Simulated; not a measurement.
`CSC[SiH3]` + `[OH][Ga]([F])[Cl]` → `[F][Ga]([Cl])[O][SiH3]` + `CSC` at 400 K and 1 bar (ligand exchange at the Si–C bond).

Gas-phase electronic energies from the program, PBE0-D4/def2-TZVP geometries. CCSD(T)/CBS adds triple-zeta CCSD(T) − MP2 to the extrapolated MP2 energy (def2 sets, frozen cores). For Ga outer-core shells are correlated without core-valence functions, which leaves a few kJ/mol of doubt a bond. Scalar relativity is left out up to krypton. One conformer a species, not always the lowest.

```tsv
species	CCSD(T)/CBS energy (Eh)	H − E (kJ/mol)	S (J/(mol·K))
`CSC[SiH3]`	-767.76630	271.4	383.0
`[OH][Ga]([F])[Cl]`	-2559.41427	70.3	348.1
`[F][Ga]([Cl])[O][SiH3]`	-2849.73134	121.9	433.8
`CSC`	-477.48821	222.1	306.3
```

H − E and S are ideal-gas, rigid-rotor, harmonic terms from PBE0-D4/def2-TZVP, for one conformer and one mirror image of each species. 1 Eh = 2625.50 kJ/mol, R = 8.31446 J/(mol·K).

Problem. By hand: ΔE, ΔH, ΔS and ΔG.

Solution. ΔE = (-2849.73134) + (-477.48821) − (-767.76630) − (-2559.41427) = -0.03898 Eh = -102.3 kJ/mol. Δ(H − E) = 121.9 + 222.1 − 271.4 − 70.3 = 2.3, so ΔH = -100.0 kJ/mol. ΔS = 433.8 + 306.3 − 383.0 − 348.1 = 9.0 J/(mol·K). ΔG = -100.0 − 400 × (9.0)/1000 = -103.6 kJ/mol.

Problem. By hand: the equilibrium constant, and the temperature at which ΔG would vanish if ΔH and ΔS stayed fixed.

Solution. log₁₀ K = −ΔG/(RT ln 10) = 13.5. ΔH and −TΔS have one sign here, so there is no such temperature.

The number of gas molecules stays the same, so ΔS is small and ΔH decides. A doubt of 5 kJ/mol in ΔE shifts log₁₀ K by 0.7 here. Other conformers and mirror images would add mixing entropy, several J/(mol·K) or more a flexible species. Modes under 60 cm⁻¹, often nearly free rotors, make the harmonic entropy too high. These are equilibria of isolated gas molecules and say nothing of rates. Largest T1 diagnostic: 0.014 (customary marks: 0.02 for closed shells, 0.045 for open ones).

ΔS is within the doubt of such terms, so its sign, and with it that verdict, could turn.

Wall-clock times of runs on species here (5 to 12 atoms): PBE0-D4/def2-TZVP relaxation (4 runs), 11 to 97 s each; PBE0-D4/def2-TZVP vibrational analysis (4 runs), 67 s to 2.2 min each. They ran on 2 to 4 threads of AMD EPYC 7B13 or Arm Neoverse V2 (where recorded). Some hosts were shared, and the program was a development build.
